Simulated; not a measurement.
Np XIX, 75 electrons, occupied as [Xe] 4f14 5d7 (the NIST ground configuration). Calculated with a radial shooting solver on a logarithmic mesh with Libxc functionals: scalar-relativistic Kohn-Sham, SCAN, spin-polarised, spherical densities, finite nucleus; open shells are filled with parallel spins first (spin-orbit coupling, left out, can overturn this in heavy ions); meta-GGA in the generalised Kohn-Sham scheme; Fermi nuclear charge, rms radius 5.7436 fm.

Radial electron density D(r) = 4 pi r^2 rho(r):

r (bohr),D(r) (e/bohr),spin D(r)
0.0005383,10.16,-0.0000730
0.0007009,14.59,-0.000104
0.00092,20.94,-0.000148
0.001198,29.34,-0.000205
0.001572,40.81,-0.000281
0.002048,55.01,-0.000371
0.002688,72.67,-0.000476
0.0035,91.83,-0.000578
0.004593,111.4,-0.000664
0.005981,126.7,-0.000698
0.007851,134.5,-0.000633
0.01022,132.2,-0.000338
0.01342,123.1,0.000852
0.01747,118.3,0.00516
0.02293,130.6,0.0211
0.02986,159.3,0.0686
0.0392,182.4,0.194
0.05104,173.1,0.433
0.067,147.5,0.758
0.08724,153.4,0.890
0.1145,176.5,0.495
0.1491,150.1,-0.0159
0.1957,109.0,0.582
0.2548,121.3,1.73
0.3345,116.2,0.924
0.4356,66.12,0.0280
0.5717,39.69,2.91
0.7444,30.86,5.49
0.9771,13.37,3.36
1.272,2.504,0.770
1.67,0.1511,0.0527
2.175,0.002651,0.000967

D(r) has 4 maxima, at r = 0.00837, 0.0418, 0.116, 0.287 bohr, and minima at 0.0169, 0.0737, 0.205 bohr, inside which lie 1.83, 10.84, 30.07 electrons.

Run time: the calculation behind this took 0.28 s of wall time on one thread (processor not recorded).
